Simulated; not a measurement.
Reaction (redistribution): `O[CH2][Al]([F])[Cl]` + `CSC[SiH2]O` → `C[S][Al]([F])[Cl]` + `OCC[SiH2]O`

Isolated molecules relaxed with PBE0-D4/def2-TZVP; ΔE leaves out vibrations. CCSD(T)/CBS is the MP2 limit (def2-TZVPP, def2-QZVPP) plus CCSD(T) − MP2 in def2-TZVPP, frozen cores. Functionals use def2-TZVPP. One conformer a species, not always the lowest.

(1) Is it downhill or uphill in electronic energy at CCSD(T)/CBS, and by how much? (Best estimate.)

(2) What do these levels give: B2PLYP, HF/def2-QZVPP, SCS-MP2/def2-QZVPP, HF/CBS(def2), MP2/CBS(def2), CCSD/CBS(def2)? (An estimate is asked.)

Largest T1 diagnostic among the species: 0.011.

Answers

(1) Computed: Downhill: ΔE = -143.8 kJ/mol.

(2) The calculation gave: B2PLYP -142.5, HF/def2-QZVPP -158.3, SCS-MP2/def2-QZVPP -145.4, HF/CBS(def2) -158.2, MP2/CBS(def2) -144.7, CCSD/CBS(def2) -146.0 kJ/mol.

From PBE to PBE0 (25 % exact exchange), in def2-TZVPP and without D4, ΔE moves by −8.9 kJ/mol. In def2-TZVPP, CCSD(T) changes the Hartree–Fock value by +13.6 kJ/mol (the triples alone add +2.2 kJ/mol) and MP2 changes it by +12.6 kJ/mol.

Wall times of runs on species here (8 to 13 atoms): PBE0-D4/def2-TZVPP single point (4 runs), 3.6 to 15 s each; CCSD(T)/def2-TZVPP single point (4 runs), 1.7 to 4.8 min each. They ran on 2 to 4 threads of Arm Neoverse V1 or Arm Neoverse V2 (where recorded). Some hosts were shared, and the program was a development build.
